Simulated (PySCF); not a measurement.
**Two-dimensional NMR puzzle**

Compound of formula C3H9FO2Si2. Correlations simulated from computed shifts and the bond graph:

HSQC (one-bond C–H):
| δH | δC |
| --- | --- |
| 6.54 | 142.6 |
| 5.88 | 132.9 |
| 3.86 | 49.1 |

COSY cross peaks (H two or three bonds apart, from the bond graph; peaks can be absent where the dihedral angle is near 90°):
| δH | δH |
| --- | --- |
| 6.54 | 5.88 |
| 3.98 | 3.86 |

HMBC (two and three bonds, from the bond graph):
| δH | δC |
| --- | --- |
| 6.54 | 132.9 |
| 5.88 | 142.6 |
| 5.05 | 132.9, 49.1 |
| 3.98 | 49.1 |

PySCF 2.14 calculation with coordinates at the GFN2-xTB level and shielding tensors at PBE0/pcSseg-1 (GIAO); one conformer, relativity neglected, one averaged value for each set of equivalent atoms, no solvent.

References, each an isolated molecule treated in the same way: $^{1}$H (σref 31.72) and $^{13}$C (σref 186.93) vs TMS.

Exchangeable hydrogens are left out of these lists.

Which molecule is this?

Answers

`F/C=C\O[SiH2]OC[SiH3]`.

Atoms are numbered as in `[F:1]/[CH:2]=[CH:3]\[O:4][SiH2:5][O:6][CH2:7][SiH3:8]`. Each H is labelled by its parent atom.

δC 142.6 is C2, a β carbon of an enol-ether or enamine type C=C (δH 6.54). δC 132.9 is C3, an alkene carbon bearing oxygen (δH 5.88). δC 49.1 is C7, an sp3 CH2 bonded to O and Si (δH 3.86). COSY links 6.54–5.88, 3.98–3.86.

The data come from this structure; uniqueness wasn't tested.

Shifts are as computed. Against solution values, carbons near 30 ppm lie about +3 ppm off and those near 130 ppm about +5 ppm. Of 1211 compounds with measured shifts, 218 miss one by over three times the rms of a fit or turn the order of signals round; such compounds aren't used in these exercises.

The PBE0/pcSseg-1 NMR shielding run behind this (17 atoms in its input) took 72 s of wall time on one thread of Arm Neoverse N1, with a peak memory of 0.85 GiB. The host was shared with other jobs.
